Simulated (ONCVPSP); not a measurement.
## PBEsol ONCV dataset for Ca (Z = 20), scalar-relativistic all-electron reference.

ONCVPSP 4.0.1 input, shortened (lines: element, Z, core and valence counts, functional; n l f; lmax; l rc ep ncon nbas qcut; lloc lpopt rc5 dvloc0; l nproj debl; icmod fcfact rcfact), PBEsol, scalar-relativistic:

```
  Ca 20.00    3    3  -116133      upf
    1    0    2.00
    2    0    2.00
    2    1    6.00
    3    0    2.00
    3    1    6.00
    4    0    2.00
    2
    0    1.60    0.00    3    6    6.80
    1    1.60    0.00    3    6    9.10
    2    1.65    0.02    5    9    5.60
    4    5    1.35    0.00
    0    2    0.70
    1    3    1.10
    2    2    3.00
    3    5.75    1.55
```

In the d channel the program set the typed energies aside and used 0.050, 3.050 Ha.

All-electron outer shells of the reference configuration (PBEsol, scalar-relativistic, ld1.x):

| shell | level (eV) | outermost node (bohr) | outermost maximum (bohr) |
| --- | --- | --- | --- |
| 3s | -46.96 | 0.45 | 0.99 |
| 3p | -27.95 | 0.42 | 1.04 |
| 4s | -3.76 | 1.43 | 3.38 |

Estimate the cutoffs (Ha) at which the residual kinetic energy of the hardest occupied pseudo-wave falls to 1 and 0.1 mHa per electron.

16 Ha and 21 Ha. The cutoffs count occupied waves only; projector 2 of the d channel, the hardest unoccupied one, needs 104 Ha at the loose tolerance.

Does the potential have ghost states?

No bound ghost flagged; no localised positive-energy state flagged.

Tests: 3s2 3p6 4s1; 3s2 3p6 4s0; 3s2 3p6 4s1.5; 3s2 3p6 4s1 4p1. Which has the largest error in its energy relative to the reference configuration, and how large is it?

3s2 3p6 4s0, with -1.5 meV (all-electron minus pseudo) on +17.99 eV.

The ONCVPSP run behind this took 3.8 s of wall time on one thread (processor not recorded).
